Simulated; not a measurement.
`BC(C)N=C=C` + `[AlH2][N]([SiH3])[SiH3]` → `[CH3][AlH][N]([SiH3])[SiH3]` + `BCN=C=C`  (formal exchange of groups at a C–C bond)

Computed with an electronic-structure code on PBE0-D4/def2-TZVP structures; ΔE is electronic, products minus reactants. CCSD(T)/CBS is the MP2 limit (def2-TZVPP, def2-QZVPP) plus CCSD(T) − MP2 in def2-TZVPP, frozen cores. Functionals use def2-TZVPP. Each species was taken in one conformer, which may not be the lowest.

```tsv
level	ΔE (kJ/mol)
r2SCAN-D4	-51.1
PBE0-D4	-48.0
SCS-MP2/def2-TZVPP	-40.2
HF/def2-QZVPP	-41.1
```

(1) What does CCSD(T)/CBS give? (Estimate.)

Largest T1 diagnostic among the species: 0.013.

Results:

(1) The program gave: -44.2 kJ/mol. The listed levels differ from it by -6.9, -3.8, 4.0, 3.1 kJ/mol.

CCSD(T)/CBS has its own doubt, a few kJ/mol and more with outer-core shells, so smaller differences from it don't rank the levels.

Wall-clock times of runs on species here: CCSD(T)/def2-TZVPP single point (4 runs), 6.5 s to 14 min each. They ran on 2 to 4 threads of various AMD EPYC, Arm Neoverse and Intel Xeon processors, plus one NVIDIA H100 GPU for one of the runs. Shared hosts and GPUs; development build.
